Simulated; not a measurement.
Relaxation path of C2H11NSi2 (intended: SMILES C[C@H](N)[SiH2][SiH3]) (H14 moved onto C1). Method: PBE0/def2-TZVP, restricted.

SMILES: [SiH3][SiH2][C@H](C)N
```xyz
16

C     -1.6844     0.7963     0.5303
C     -0.3987     0.5170    -0.2449
N     -0.7185     0.1498    -1.6243
Si     0.6020    -0.8356     0.6091
Si     2.5767    -1.0877    -0.4046
H     -2.3198    -0.1143     0.5767
H     -1.4463     1.1259     1.5643
H     -2.2572     1.6055     0.0296
H      0.2153     1.4438    -0.2504
H     -1.1815    -0.7886    -1.6362
H      0.1725     0.0681    -2.1656
H     -0.1417    -2.1032     0.5629
H      0.8313    -0.4572     2.0112
H     -0.9115     1.6068     0.5220
H      3.3585    -2.1167     0.2966
H      3.3034     0.1901    -0.3764
```
Charge 0, spin multiplicity 1.

Energy above the end point at the optimiser's evaluations (trial steps that it rejected included):

```
evaluation | kcal/mol
        1 | ############################## 132.67
        9 | ########### 47.18
       17 | ##### 21.79
       25 |  1.57
       33 |  1.11
       41 |  0.10
       49 |  0.03
       57 |  0.02
       65 |  0.01
       73 |  0.00
       81 |  0.00
       89 |  0.00
```

Distances along the way (Å):

```csv
evaluation,N3–H14,C1–C2,Si5–H14,C1–H14
1,2.60,1.53,4.50,1.12
18,3.88,4.14,5.77,1.09
36,3.39,4.39,5.31,1.10
53,2.72,4.11,5.10,1.09
71,2.69,4.09,5.09,1.09
89,2.69,4.13,5.11,1.09
```

Outcome: it ends as a complex of CH7NSi2 + CH4 (closest contact N3···H14 2.7 Å), SMILES C.NC1[SiH2][SiH2]1; very flat minimum (lowest mode 6i cm⁻¹; its symmetry is not resolved) (C1). Distances between the pieces and their soft modes are only loosely converged. Another start of this set ends 29.5 kcal/mol lower at this level (the intended structure, SMILES C[C@H](N)[SiH2][SiH3]; C1).
